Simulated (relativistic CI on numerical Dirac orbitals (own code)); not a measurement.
Electric-dipole transitions in Bk17+

These numbers are calculated, not measured: Dirac-Coulomb-Breit CI, separate exchange-only KLI orbitals for each configuration, model QED (radiative potential, 1s self-energy scaled to tabulated hydrogen-like ionisation energies), unscaled Slater integrals (own radial code, finite nucleus).

CI space (outside the closed core [Kr] 4d10 4f14 5s2): 5p⁶5d¹⁰6s², 5p⁶5d¹⁰6s6p, 5p⁶5d¹⁰6s5f, 5p⁶5d¹⁰6s6d, 5p⁶5d⁹6s²5f, 5p⁶5d¹⁰6s6f, 5p⁶5d¹⁰5f6d, 5p⁶5d¹⁰6p6d, 5p⁶5d¹⁰6s6g, 5p⁶5d¹⁰5f5g, 5p⁶5d¹⁰6s7s, 5p⁶5d¹⁰5g6p, 5p⁶5d¹⁰6s5g, 5p⁶5d⁹6s²5g, 5p⁶5d⁹6s²6p, 5p⁶5d¹⁰6s7p, 5p⁵5d¹⁰6s²5f, 5p⁶5d¹⁰5f6g, 5p⁶5d¹⁰6s7d, 5p⁶5d¹⁰5f², 5p⁶5d⁹5f³, 5p⁶5d¹⁰6p², 5p⁶5d⁹5f6p², 5p⁶5d¹⁰5f6p, 5p⁶5d⁹5f²6p, 5p⁶5d¹⁰6d², 5p⁶5d⁹5f6d², 5p⁶5d¹⁰5g², 5p⁶5d⁹5f5g², 5p⁶5d¹⁰5f6f, 5p⁶5d⁹5f²6f. Double excitations out of closed p, d and f shells are left out; levels of such configurations are missing from the list, as are those of other unlisted configurations, and high levels can miss mixing partners. Some configurations lack a partner that the ground configuration has and come out too high, among them 5p⁶5d⁹6s²5g, 5p⁶5d⁹6s²6p, 5p⁵5d¹⁰6s²5f.

```tsv
λ vac (nm)	Lower	Upper	A (s⁻¹)	log gf	S velocity/length
7.0781	5p⁶5d¹⁰6s² ¹S0 [1]	5p⁶5d⁹6s²5f ¹P°1 [156]	7.17e+12	1.21	0.55
7.7040	5p⁶5d¹⁰6s² ¹S0 [1]	5p⁶5d¹⁰6s7p ¹P°1 [112]	5.79e+11	0.19	0.63
10.204	5p⁶5d¹⁰6s5f ³F°3 [3]	5p⁶5d¹⁰6s5g ¹G4 [90]	1.36e+11	0.28	0.91
10.302	5p⁶5d¹⁰6s5f ³F°2 [2]	5p⁶5d¹⁰6s5g ³G3 [88]	6.28e+11	0.85	0.89
10.344	5p⁶5d¹⁰6s5f ³F°3 [3]	5p⁶5d¹⁰6s5g ³G4 [87]	5.15e+11	0.87	0.89
10.463	5p⁶5d¹⁰6s5f ¹F°3 [7]	5p⁶5d¹⁰6s5g ¹G4 [90]	5.53e+11	0.91	0.90
10.506	5p⁶5d¹⁰6s5f ³F°4 [5]	5p⁶5d¹⁰6s5g ³G5 [86]	6.62e+11	1.08	0.89
10.805	5p⁶5d¹⁰5f² ¹I6 [22]	5p⁶5d¹⁰5f5g ¹K°7 [147]	3.82e+11	1.00	0.72
10.911	5p⁶5d¹⁰5f² ³H4 [9]	5p⁶5d¹⁰5f5g ³I°5 [123]	2.16e+11	0.63	0.74
10.945	5p⁶5d¹⁰5f² ³H5 [11]	5p⁶5d¹⁰5f5g ³I°6 [129]	2.02e+11	0.67	0.73
10.946	5p⁶5d¹⁰5f² ¹G4 [12]	5p⁶5d¹⁰5f5g ³G°5 [132]	1.75e+11	0.54	0.75
11.026	5p⁶5d¹⁰5f² ³H6 [16]	5p⁶5d¹⁰5f5g ³I°7 [134]	2.69e+11	0.87	0.72
11.050	5p⁶5d¹⁰5f² ³F4 [19]	5p⁶5d¹⁰5f5g ¹H°5 [138]	2.49e+11	0.70	0.73
16.184	5p⁶5d¹⁰6s5f ³F°4 [5]	5p⁶5d¹⁰6s6d ³D3 [40]	6.89e+10	0.28	0.83
17.165	5p⁶5d¹⁰6s6p ³P°1 [6]	5p⁶5d¹⁰6s6d ³D2 [39]	1.88e+11	0.62	0.97
18.394	5p⁶5d¹⁰5f6p ³G3 [14]	5p⁶5d¹⁰5f6d ³H°4 [45]	8.78e+10	0.60	0.75
21.566	5p⁶5d¹⁰6s6p ¹P°1 [15]	5p⁶5d¹⁰6p² ³P2 [42]	1.64e+11	0.76	1.20
21.834	5p⁶5d¹⁰6s6d ³D2 [39]	5p⁶5d¹⁰6s6f ³F°3 [106]	2.15e+11	1.03	0.90
21.973	5p⁶5d¹⁰6s5f ³F°2 [2]	5p⁶5d¹⁰5f6p ³F2 [29]	4.71e+10	0.23	1.58
21.994	5p⁶5d¹⁰6s5f ³F°4 [5]	5p⁶5d¹⁰5f6p ¹G4 [34]	2.89e+10	0.28	1.59
22.073	5p⁶5d¹⁰6s5f ³F°4 [5]	5p⁶5d¹⁰5f6p ³G5 [33]	5.76e+10	0.67	1.46
22.089	5p⁶5d¹⁰6s5f ³F°3 [3]	5p⁶5d¹⁰5f6p ³G4 [30]	5.14e+10	0.53	1.48
22.214	5p⁶5d¹⁰5f6d ³H°4 [45]	5p⁶5d¹⁰5f6f ³I5 [166]	1.22e+11	1.00	1.25
22.395	5p⁶5d¹⁰6s5f ³F°2 [2]	5p⁶5d¹⁰5f6p ³F3 [28]	2.64e+10	0.14	1.51
22.586	5p⁶5d¹⁰6s6d ³D3 [40]	5p⁶5d¹⁰6s6f ³F°4 [108]	2.20e+11	1.18	0.92
22.877	5p⁶5d¹⁰6s² ¹S0 [1]	5p⁶5d¹⁰6s6p ¹P°1 [15]	7.21e+10	0.23	0.64
23.564	5p⁶5d¹⁰5f6d ³H°6 [62]	5p⁶5d¹⁰5f6f ³I7 [222]	1.15e+11	1.16	1.25
23.934	5p⁶5d¹⁰6s6p ³P°2 [8]	5p⁶5d¹⁰6s6d ³D3 [40]	9.41e+10	0.75	0.91
25.441	5p⁶5d¹⁰6p² ³P2 [42]	5p⁶5d¹⁰6p6d ¹F°3 [111]	1.23e+11	0.92	0.80
26.712	5p⁶5d¹⁰5f6p ³G5 [33]	5p⁶5d¹⁰5f6d ³H°6 [62]	5.22e+10	0.86	0.65
```

Terms are leading LS components. Brackets give the number of a level in order of energy, since labels repeat. The list gives strong lines, with weight on those to low levels, among the lowest 400 of 5453 levels, so that lines to higher ones, which can be the strongest, are missing. Levels whose partners in the same complex of configurations lie outside the list can be far off, and so can their lines. Rates are taken at the computed energies, electric ones in the length gauge. A velocity-to-length ratio far from 1 marks an uncertain rate.

At this charge transitions that keep the count of f electrons are usually good to a few per cent. Terms inside the open d or f shell come out 10 to 20 % too wide with unscaled integrals. Levels that differ in their count of f electrons can be misplaced by several ten thousand cm⁻¹, since the correlation energy of f electrons is missing or only estimated; rates across such gaps can be off by orders of magnitude.

Question: From the table, what is the radiative lifetime of 5p⁶5d¹⁰6s5g ¹G4?

Answer: The listed rates from this level add up to about 6.89e+11 s⁻¹, 100 % of its decay; with all channels τ = 1.45e-12 s.

LS names give the leading component of a level, which can be under half, so a name can repeat, a term be missing and a line seem to break the LS rules.

Cost: the run behind this needed 10 s (wall time) on one thread of Arm Neoverse V2. The host was shared with other jobs.
